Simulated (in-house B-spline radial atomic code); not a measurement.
RPA and G0W0 for Lr III (Lr2+), [Rn] 5f14 7s1, highest spin, as one setting changes: the highest l of the empty states. Start: PBE. A dash marks a level of low quasi-particle weight. Computed with an all-electron radial atomic-structure program (B-spline basis): all electrons, scalar-relativistic (spin-free one-electron X2C), finite nucleus, each spin shell either full or empty, empty states to the listed l with an (l + 1/2)⁻⁴ tail; G0W0 by contour deformation at full frequency.

Without the two-electron picture change, the correlation of inner shells comes somewhat too large for so heavy an element.

RPA overbinds a lone outer s electron by self-correlation, and G0W0 tends to as well.

| highest l of the empty states | RPA summed (Eh) | RPA extrapolated (Eh) | G0W0 level (eV) |
| --- | --- | --- | --- |
| 5 | -8.3181 | -9.9964 | 7s up -22.291 |
| 6 | -8.9474 | -10.028 | 7s up -22.264 |
| 7 | ? | ? | ? |
| 8 | -9.4829 | -9.9495 | 7s up -22.263 |
| 9 | -9.5995 | -9.9144 | 7s up -22.261 |
| 10 | ? | ? | ? |
| 11 | -9.7179 | -9.873 | 7s up -22.258 |

What belongs in the row for 10?

RPA summed (Eh): -9.6718; RPA extrapolated (Eh): -9.891; G0W0 level (eV): 7s up -22.259.

What belongs in the row for 7?

RPA summed (Eh): -9.2862; RPA extrapolated (Eh): -9.9789; G0W0 level (eV): 7s up -22.268.

Run times: 7 timed runs behind this took 15 to 30 s of wall time each (median 20 s), on one thread (processor not recorded).
